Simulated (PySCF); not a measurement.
## Electron correlation in B (boron, neutral)

[He] 2s2 3s1, 2S determinant (an excited configuration). Computed with PySCF 2.14 in aug-cc-pVDZ (4s3p2d, 23 functions), with no relativity, point nucleus. Frozen: 1s2; 3 electrons correlated.

| level | correlation energy (mhartree) |
| --- | --- |
| CCSD | -66.87 |
| (T) | -0.64 |
| CCSD(T) | -67.51 |
| CCSDT | -67.85 |
| FCI | -67.85 |

Diagnostics: T1 = 0.012, D1 = 0.0255, largest double amplitude 0.140, weight of the Hartree-Fock determinant in FCI 0.8968 (5082 determinants).

The outer electron is Rydberg-like, and this basis confines it to a smaller radius and binds it less than a complete one would.

Cost of the coupled-cluster step: roughly 0.2 core-seconds, for 3 correlated electrons.

Iterations:

```
CC2 = 0
CCSD nocc = (np.int64(2), np.int64(1)), nmo = (22, 22)
frozen orbitals [[0], [0]]
max_cycle = 100
direct = 0
conv_tol = 1e-08
conv_tol_normt = 1e-06
diis_space = 8
diis_start_cycle = 0
Init t2, MP2 energy = -0.0382965071524321
Init E_corr(UCCSD) = -0.0382965071734729
cycle = 1  E_corr(UCCSD) = -0.0531087070454435  dE = -0.0148121999  norm(t1,t2) = 0.0768973
cycle = 2  E_corr(UCCSD) = -0.059659799281389  dE = -0.00655109224  norm(t1,t2) = 0.040299
cycle = 3  E_corr(UCCSD) = -0.0662173124311925  dE = -0.00655751315  norm(t1,t2) = 0.0237425
cycle = 4  E_corr(UCCSD) = -0.0665167842321268  dE = -0.000299471801  norm(t1,t2) = 0.00971014
cycle = 5  E_corr(UCCSD) = -0.0670776466506815  dE = -0.000560862419  norm(t1,t2) = 0.00418528
cycle = 6  E_corr(UCCSD) = -0.0667019936510268  dE = 0.000375653  norm(t1,t2) = 0.00154805
cycle = 7  E_corr(UCCSD) = -0.0669966357303956  dE = -0.000294642079  norm(t1,t2) = 0.000718398
cycle = 8  E_corr(UCCSD) = -0.0668840170400912  dE = 0.00011261869  norm(t1,t2) = 0.000498874
cycle = 9  E_corr(UCCSD) = -0.0668614591536816  dE = 2.25578864e-05  norm(t1,t2) = 6.71226e-05
cycle = 10  E_corr(UCCSD) = -0.0668668038536983  dE = -5.34470002e-06  norm(t1,t2) = 1.74035e-05
cycle = 11  E_corr(UCCSD) = -0.066867074307352  dE = -2.70453654e-07  norm(t1,t2) = 3.23211e-06
cycle = 12  E_corr(UCCSD) = -0.0668670568356764  dE = 1.74716757e-08  norm(t1,t2) = 1.32713e-06
cycle = 13  E_corr(UCCSD) = -0.0668670563082991  dE = 5.27377239e-10  norm(t1,t2) = 6.46643e-07
UCCSD converged
E(UCCSD) = -24.40980412898444  E_corr = -0.06686705630829912
UCCSD(T) correction = -0.000638580454103068
```
